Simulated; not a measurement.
`C[SiH](Cl)B[SiH3]`. Total charge 0; spin multiplicity 1.

| atom | x (Å) | y (Å) | z (Å) |
| --- | --- | --- | --- |
| C1 | 0.3008 | 2.2277 | 0.8072 |
| Si2 | -0.4997 | 0.9535 | -0.2989 |
| Cl3 | 0.4531 | 1.0210 | -2.1416 |
| B4 | -0.4834 | -0.8997 | 0.4616 |
| Si5 | 0.2350 | -2.4796 | -0.5400 |
| H6 | 1.3497 | 1.9841 | 0.9879 |
| H7 | -0.2171 | 2.2665 | 1.7690 |
| H8 | 0.2533 | 3.2151 | 0.3436 |
| H9 | -1.9249 | 1.3156 | -0.5544 |
| H10 | -0.9012 | -1.0189 | 1.5792 |
| H11 | 1.7208 | -2.3240 | -0.4828 |
| H12 | -0.1716 | -2.4568 | -1.9710 |
| H13 | -0.1149 | -3.8046 | 0.0401 |

**Question.** What are the harmonic wavenumbers in cm⁻¹ at PBE0-D4/def2-TZVP (finite differences of forces, unscaled)? (Best estimate.)

**Answer.** The program gave: 31, 45, 85, 162, 187, 209, 227, 354, 458, 518, 588, 617, 694, 713, 741, 759, 834, 863, 886, 918, 946, 951, 1271, 1442, 1450, 2181, 2182, 2216, 2222, 2606, 3052, 3140, 3146.

**Question.** Is this a minimum?

**Answer.** Yes, all 33 modes are real.

**Question.** Give the ideal-gas thermochemistry at 298.15 K and 1 bar (rigid rotor, harmonic oscillator; point group C1, symmetry number 1).

**Answer.** Zero-point energy 219.5 kJ/mol; H(298) − E = 246.9 kJ/mol; entropy 409.4 J/(mol·K), of which translation 168.8, rotation 120.2, vibration 120.4; G(298) − E = 124.8 kJ/mol. Modes under 100 cm⁻¹ are hindered rotations or soft bends, so the harmonic entropy is rough.

Wall times of runs on this molecule (13 atoms): PBE0-D4/def2-TZVP relaxation, 71 s; PBE0-D4/def2-TZVP vibrational analysis, 4 min. They ran on 4 threads of Arm Neoverse V1. The hosts were shared, and the program was a development build.
